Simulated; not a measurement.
Born–Oppenheimer molecular dynamics of GeH₄Se (6 atoms, charge 0, multiplicity 1). It starts at the highest image of a converged band, a first-order saddle point between two minima.

These are results of RKS PBE-D4/def2-SVP, not measurements.

```yaml
ensemble: NVE (velocity Verlet)
time_step: 0.5 fs
steps_asked: 200
starting_velocities_drawn_for: 300 K
seed: 8875
```

First frame:

```xyz
6
Properties=species:S:1:pos:R:3
Ge 1.121 0.319 0.050
H -0.024 0.057 -1.204
Se -1.347 -0.819 -0.424
H 0.646 1.027 1.376
H 1.621 -1.088 0.560
H -2.017 0.504 -0.359
```

(1) What does the run give?

(2) What happens to the structure?

(3) How do temperature and energy run in time?

## Answers

(1) All steps were run.

```yaml
steps_done: 200
time_covered: 100 fs
mean_temperature_over_the_second_half: 1937 K
spread_of_the_potential_energy_over_the_second_half: 64.7 meV per atom
mean_potential_energy_of_the_second_half_above_the_start: -141.2 meV per atom
```

The conserved energy stayed within 0.24 meV per atom of its start (net change -0.097 meV per atom), so the integration is sound. The kinetic energy rose, since the run started high on the potential surface and went downhill. A run of 0.1 ps of so small a system gives no equilibrium averages. The orbitals stay closed-shell, which can raise the energy where a bond breaks towards radicals; this wasn't checked here.

(2) Between its relaxed ends the band would form Ge1–H2 and break H2–Se3. These pairs go: Ge1–H2 1.72 → 1.49 Å, H2–Se3 1.77 → 2.92 Å. In the last frame they stand as after the step (other bonds may differ from the relaxed reactants and products). It ends as one piece, GeH4Se. Pairs count as bonded within 1.25 times the sum of covalent radii (0.12 Å more for H–H). The details hang on the random start.

(3) 
| time (fs) | T (K) | potential energy less start (eV) | conserved less start (meV/atom) |
| --- | --- | --- | --- |
| 0.0 | 300 | 0.000 | 0.00 |
| 8.0 | 200 | 0.052 | 0.01 |
| 16.0 | 221 | 0.041 | 0.04 |
| 24.0 | 1111 | -0.419 | 0.06 |
| 32.0 | 2921 | -1.356 | -0.17 |
| 40.0 | 1249 | -0.490 | 0.04 |
| 48.0 | 1944 | -0.850 | -0.04 |
| 56.0 | 2227 | -0.997 | -0.06 |
| 64.0 | 1368 | -0.552 | -0.02 |
| 72.0 | 2139 | -0.951 | -0.05 |
| 80.0 | 2210 | -0.988 | -0.17 |
| 88.0 | 482 | -0.093 | 0.11 |
| 96.0 | 3055 | -1.426 | -0.22 |

Time of the run: 2.2 min on 2 threads of Intel(R) Xeon(R) Platinum 8488C (Sapphire Rapids), with other jobs on the host, peak memory 0.13 GiB.
